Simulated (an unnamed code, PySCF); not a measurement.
Molecule: C2H9NSi2, net charge 0, singlet state. SMILES: C=CN([SiH3])[SiH3]
Coordinates optimised at B3LYP-D3(BJ)/def2-TZVP (unnamed code):
```
N
C 1 1.4036
C 2 1.3338 1 126.76
H 3 1.0796 2 119.74 1 179.50
H 3 1.0826 4 116.94 2 179.98
H 2 1.0852 3 119.00 4 -0.21
Si 1 1.7477 2 120.23 6 -2.76
Si 1 1.7485 2 119.84 6 178.77
H 7 1.4794 1 107.21 2 6.74
H 8 1.4798 1 105.37 2 179.53
H 8 1.4801 10 110.19 1 -120.02
H 8 1.4803 10 109.86 11 -119.87
H 7 1.4803 9 110.13 6 -125.09
H 7 1.4820 9 109.57 6 116.35
```

Harmonic wavenumbers (cm⁻¹) at HF/3-21G (unnamed code, at its own minimum) and at B3LYP-D3(BJ)/def2-TZVP (PySCF, at the structure above). Modes are numbered in rising order, 36 in all, and paired by that order; shown are modes over 250 cm⁻¹ that lie over 6 % from every other mode at both levels, one of each degenerate set, at most eight drawn at random. The second level is harmonic too, so this factor is not the one that brings values to measured fundamentals.

```
mode  HF/3-21G (x)  B3LYP-D3(BJ)/def2-TZVP (y)
----  ------------  --------------------------
7              501                         461
8              608                         575
24            1310                        1224
26            1624                        1460
27            1825                        1677
```

Fit one scale factor, y = λ·x, by least squares, and use it for mode 25, which lies at 1516 cm⁻¹ at HF/3-21G.

λ = Σxy/Σx² = 7615566/8304766 = 0.9170; the rows scatter about it by 18 cm⁻¹ (root mean square). Prediction for mode 25: 1390 cm⁻¹. The wavenumber at B3LYP-D3(BJ)/def2-TZVP is 1367 cm⁻¹, so the fit misses by +23 cm⁻¹, against +149 cm⁻¹ without it. The fit is meant for this molecule alone.
